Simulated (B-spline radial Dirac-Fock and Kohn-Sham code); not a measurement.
# Db⁵⁺: photoemission with 1340 eV photons

System: dubnium as Db⁵⁺, [Rn] 5f14 (predicted ground configuration).

Input file task.json (cfg lists n, l and occupation; rrms is the nuclear radius in fm):

```json
{"items": [{
  "Z": 105,
  "q": 5,
  "cfg": [[1, 0, 2], [2, 0, 2], [2, 1, 6], [3, 0, 2], [3, 1, 6], [3, 2, 10], [4, 0, 2], [4, 1, 6], [4, 2, 10], [4, 3, 14], [5, 0, 2], [5, 1, 6], [5, 2, 10], [5, 3, 14], [6, 0, 2], [6, 1, 6]],
  "A": 268,
  "rrms": 5.9599,
  "do": ["binding", "quiet", "photo", "scan"],
  "hv": [21.22, 400, 600, 1260.0, 1340.0, 1970.0, 2984.4, 8047.8, 9251.7, 15000, 17200.0, 30000, 35300.0, 77400.0, 81000.0, 115000.0]
}]}
```

Command: `python xray_run.py task.json out`

Level of theory: a relativistic central-field model (Hartree-Slater potential of the initial state, Latter tail, multipole expansion of the photon field, Dirac-Fock thresholds); a radial B-spline solver. The asymmetry parameter β is from the dipole term alone. Kinetic energies are from the vacuum level.

```csv
subshell,electrons,binding (eV),kinetic (eV),σ (kb),β
4d5/2,6,1266.1,73.86,313,-0.18
4f5/2,6,813.2,526.8,740,0.54
4f7/2,8,789.2,550.8,956,0.59
5s,2,635.6,704.4,13.5,0.79
5p1/2,2,540.2,799.8,8.88,0.40
5p3/2,4,407.2,932.8,53.0,0.79
5d3/2,4,266.8,1073.2,56.6,0.59
5d5/2,6,247.1,1092.9,87.8,1.07
5f5/2,6,85.75,1254.3,80.9,0.96
5f7/2,8,82.49,1257.5,103,1.00
6s,2,148.7,1191.3,3.46,1.00
6p1/2,2,115.3,1224.7,2.13,0.75
6p3/2,4,89.94,1250.1,9.77,0.96
```

Branching ratios of the spin-orbit partners (statistical value in brackets): 4f 1.29 (1.33), 5p 5.97 (2.00), 5d 1.55 (1.50), 5f 1.27 (1.33), 6p 4.58 (2.00).

Values without a named source are computed, but for edge energies of neutral atoms, which are taken from tables.
